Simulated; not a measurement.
Consider the formal exchange of groups at the Si–O bond: `[OH][GeH2][O][SiH3]` + `O=C[SeH]` → `O=C([SiH3])[SeH]` + `[OH][GeH2][OH]`.

Program: an electronic-structure code. Geometries: PBE0-D4/def2-TZVP. ΔE: electronic, gas phase. CCSD(T)/CBS is the MP2 limit (def2-TZVPP, def2-QZVPP) plus CCSD(T) − MP2 in def2-TZVPP, frozen cores. DFT in def2-TZVPP. B3LYP here is the variant with VWN-RPA as its local correlation; programs differ in this. For Ge, Se outer-core shells are correlated without core-valence functions, which leaves a few kJ/mol of doubt a bond. Scalar relativity is left out up to krypton. Each species was taken in one conformer, which may not be the lowest.

```json
{"level": "r2SCAN-D4", "ΔE (kcal/mol)": "25.9"}
{"level": "B3LYP-D4", "ΔE (kcal/mol)": "26.6"}
{"level": "PBE0", "ΔE (kcal/mol)": "25.1"}
{"level": "HF/def2-TZVPP", "ΔE (kcal/mol)": "34.0"}
{"level": "SCS-MP2/def2-TZVPP", "ΔE (kcal/mol)": "28.9"}
{"level": "CCSD/def2-TZVPP", "ΔE (kcal/mol)": "28.6"}
{"level": "HF/def2-QZVPP", "ΔE (kcal/mol)": "34.3"}
{"level": "CCSD/CBS(def2)", "ΔE (kcal/mol)": "27.9"}
```

(1) What does CCSD(T)/CBS give? (Estimate.)

Largest T1 diagnostic among the species: 0.015.

Answers

(1) The calculation gave: +26.6 kcal/mol. The listed levels differ from it by -0.7, 0.0, -1.5, 7.4, 2.3, 2.0, 7.7, 1.3 kcal/mol.

In def2-TZVPP, CCSD(T) changes the Hartree–Fock value by −6.6 kcal/mol (the triples alone add −1.3 kcal/mol) and MP2 changes it by −6.2 kcal/mol. From PBE to PBE0 (25 % exact exchange), in def2-TZVPP and without D4, ΔE moves by +2.6 kcal/mol.

CCSD(T)/CBS has its own doubt, a few kJ/mol and more with outer-core shells, so smaller differences from it don't rank the levels.

Wall times of runs on species here (5 to 10 atoms): PBE0-D4/def2-TZVPP single point (4 runs), 0.8 to 2.9 s each; r2SCAN-D4/def2-TZVPP single point (4 runs), 1.4 to 4.9 s each; PBE0-D4/def2-TZVP relaxation (4 runs), 13 to 41 s each; CCSD(T)/def2-TZVPP single point (4 runs), 15 s to 2.5 min each. They ran on 2 to 4 threads of Arm Neoverse N1 or Arm Neoverse V1 (where recorded). Some hosts were shared, so the times are rough. The program was a development build.
